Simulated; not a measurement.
One start relaxed at several levels (unnamed code in def2-TZVP with def2 ECPs; correlated levels with the program's default frozen cores; the program runs unrestricted): PtO2, multiplicity 3.

```xyz
3

Pt    -0.0157    -0.0286    -0.5763
O      1.5754     0.0041     0.2610
O     -1.5598     0.0245     0.3153
```
Charge 0, spin multiplicity 3.

MP2 started from a stationary point reached with r2SCANh/def2-TZVP with def2 ECPs. Bonds are judged by distance (1.2 times the sum of covalent radii, 1.32 for bridging hydrogen, 1.5 where pieces are held stiffly; atoms across a flat four-ring of two O, N, S or halogen bridges, and doubly bridged s-block atoms, are not joined).

The multiplicity alone is fixed; the levels may sit in different spatial states.

```tsv
level	first stationary point	lowering from it (kcal/mol)	final structure	point group	O–Pt bonds (Å)	lowest mode (cm⁻¹)	rough cost (core-s, shared machine)
r2SCANh	minimum	0.0	same bonds, bent, 135°	C2v	1.732	194	200
CAM-B3LYP	minimum	0.0	same bonds, bent, 143°	C2v	1.727	125	200
MP2	minimum	0.0	same bonds, bent, 137°	C2v	1.732	262	200 (from a pre-relaxed start)
```

Spin–orbit coupling is left out, which matters for heavy atoms.
r2SCANh: At this level the state lies 25.1 kcal/mol above the end found at multiplicity 1.
r2SCANh, CAM-B3LYP: At the end point <S²> = 2.04.
CAM-B3LYP: At this level the state lies 25.7 kcal/mol above the end found at multiplicity 1.
MP2: No gap to multiplicity 1 is given at this level; with both functionals the triplet is an excited state, above a linear singlet.
MP2: At the end point <S²> of the reference = 2.04.
